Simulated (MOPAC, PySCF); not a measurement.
Constitutional and geometric isomers with formula C2H8B2. All species are isolated molecules in the gas phase. One relaxed conformer stands for each flexible species; it need not be the lowest. Strings in code marks are SMILES.

Quantity: vertical ionisation energy (energy after one electron is removed minus that of the parent at the parent's geometry), in eV.

Level 1: ωB97X-D3(BJ)/def2-TZVP // B3LYP-D3(BJ)/def2-TZVP (PySCF)
Level 2: B3LYP/6-31G* // B3LYP-D3(BJ)/def2-TZVP (PySCF)
Level 3: minus the HOMO energy of AM1 // B3LYP-D3(BJ)/def2-TZVP (MOPAC)
Level 4: minus the HOMO energy of B3LYP/6-31G* // B3LYP-D3(BJ)/def2-TZVP (PySCF)

| species | level 1 | level 2 | level 3 | level 4 |
|---|---|---|---|---|
| `BB(C)C` | 10.09 | 9.71 | 10.05 | 7.22 |
| `BC(B)C` | 11.04 | 10.65 | 10.87 | 8.24 |
| `BBCC` | 10.48 | 10.09 | 10.19 | 7.56 |
